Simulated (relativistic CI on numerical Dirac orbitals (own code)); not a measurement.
## Inner-shell lines of Rn LXIII

Calculated at this level of theory: Dirac-Coulomb-Breit CI, orbitals from a KLI potential per configuration, a model potential for QED, valence Slater integrals scaled by 0.85 (own radial code, finite nucleus).

Configurations in the expansion (outside the closed core 1s2 2p6 3s2 3p6): 2s²3d⁶, 2s3d⁶4p. Levels of other configurations are missing.

The table holds the strongest lines. The upper levels have an inner-shell vacancy. Auger decay, open to those above the ionisation limit, is not computed, and radiative decays to configurations outside the model are missing too. Absolute energies can be off by a few tenths of a per cent, and at this charge the scaling can make term splittings too narrow, so close lines can change order. LS names give the leading component, which can be well under half, for lower levels too. Brackets number the levels in order of energy.

| λ (Å) | Upper | Lower | A (s⁻¹) | gA (s⁻¹) |
| --- | --- | --- | --- | --- |
| 0.683307 | 2s3d⁶4p ³G°5 [36] | 2s²3d⁶ ³F4 [1] | 2.44e+14 | 2.68e+15 |
| 0.683122 | 2s3d⁶4p ³H°6 [49] | 2s²3d⁶ ³G5 [8] | 1.72e+14 | 2.23e+15 |
| 0.683087 | 2s3d⁶4p ⁵F°5 [47] | 2s²3d⁶ ⁵D4 [4] | 2.18e+14 | 2.40e+15 |
| 0.683065 | 2s3d⁶4p ³I°7 [50] | 2s²3d⁶ ³H6 [7] | 2.48e+14 | 3.72e+15 |
| 0.682896 | 2s3d⁶4p ³G°5 [75] | 2s²3d⁶ ¹G4 [12] | 2.40e+14 | 2.64e+15 |
| 0.682805 | 2s3d⁶4p ³H°6 [114] | 2s²3d⁶ ³H5 [20] | 2.13e+14 | 2.76e+15 |
| 0.682785 | 2s3d⁶4p ⁵I°5 [112] | 2s²3d⁶ ³H4 [18] | 1.91e+14 | 2.10e+15 |
| 0.682751 | 2s3d⁶4p ³I°7 [119] | 2s²3d⁶ ¹I6 [21] | 2.49e+14 | 3.74e+15 |
| 0.682712 | 2s3d⁶4p ³G°5 [147] | 2s²3d⁶ ³F4 [27] | 2.45e+14 | 2.69e+15 |
| 0.682369 | 2s3d⁶4p ³G°5 [250] | 2s²3d⁶ ¹G4 [31] | 2.48e+14 | 2.72e+15 |
| 0.673526 | 2s3d⁶4p ³H°6 [178] | 2s²3d⁶ ³H6 [7] | 1.92e+14 | 2.50e+15 |
| 0.673326 | 2s3d⁶4p ³H°6 [283] | 2s²3d⁶ ¹I6 [21] | 1.74e+14 | 2.26e+15 |
| 0.673318 | 2s3d⁶4p ¹H°5 [284] | 2s²3d⁶ ¹I6 [21] | 2.32e+14 | 2.56e+15 |
| 0.673244 | 2s3d⁶4p ³G°5 [100] | 2s²3d⁶ ³F4 [1] | 2.22e+14 | 2.45e+15 |
| 0.673168 | 2s3d⁶4p ³H°5 [234] | 2s²3d⁶ ¹G4 [12] | 2.01e+14 | 2.21e+15 |
| 0.673091 | 2s3d⁶4p ³I°7 [194] | 2s²3d⁶ ³H6 [7] | 2.18e+14 | 3.27e+15 |
| 0.672988 | 2s3d⁶4p ⁵F°5 [186] | 2s²3d⁶ ⁵D4 [4] | 1.90e+14 | 2.09e+15 |
| 0.672921 | 2s3d⁶4p ³I°7 [306] | 2s²3d⁶ ¹I6 [21] | 2.05e+14 | 3.07e+15 |
| 0.672916 | 2s3d⁶4p ³G°5 [375] | 2s²3d⁶ ¹G4 [31] | 2.51e+14 | 2.76e+15 |
| 0.67287 | 2s3d⁶4p ³G°5 [347] | 2s²3d⁶ ³F4 [27] | 2.07e+14 | 2.28e+15 |

Time and hardware: the run behind this took 0.97 s (wall time) on one thread (processor not recorded).
